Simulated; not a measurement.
The numbers below are computed, except where a source is named.
All-electron atom: Th4+ in [Rn] (the NIST ground configuration). Code: a radial shooting solver on a logarithmic mesh with Libxc functionals. Model: non-relativistic Kohn-Sham, PBE, spin-polarised, spherical densities, point nucleus; relativity is left out, which matters for an element this heavy.

Normalised radial functions P(r) = r R(r), r in bohr:

r              5d
0.001806   0.0001
0.002428   0.0001
0.003239   0.0003
0.004354   0.0007
0.005854   0.0017
0.007871   0.0038
0.0105     0.0084
0.01411    0.0183
0.01898    0.0385
0.02531    0.0757
0.03403    0.1424
0.04575    0.2446
0.06151    0.3702
0.08203    0.4628
0.1103     0.4236
0.1483     0.1466
0.1994    -0.3188
0.2659    -0.6570
0.3575    -0.4994
0.4806     0.2086
0.6462     0.9736
0.8619     1.2186
1.159      0.8934
1.558      0.4126
2.078      0.1211
2.794      0.0188
3.756      0.0013
5.05       0.0000

5d: eigenvalue -131.28 eV, 2 radial nodes at r = 0.164, 0.446 bohr, <r> = 0.919 bohr, 90 % of the charge inside 1.33 bohr.

Timing: the run behind this needed 0.25 s of wall time on one thread (processor not recorded).
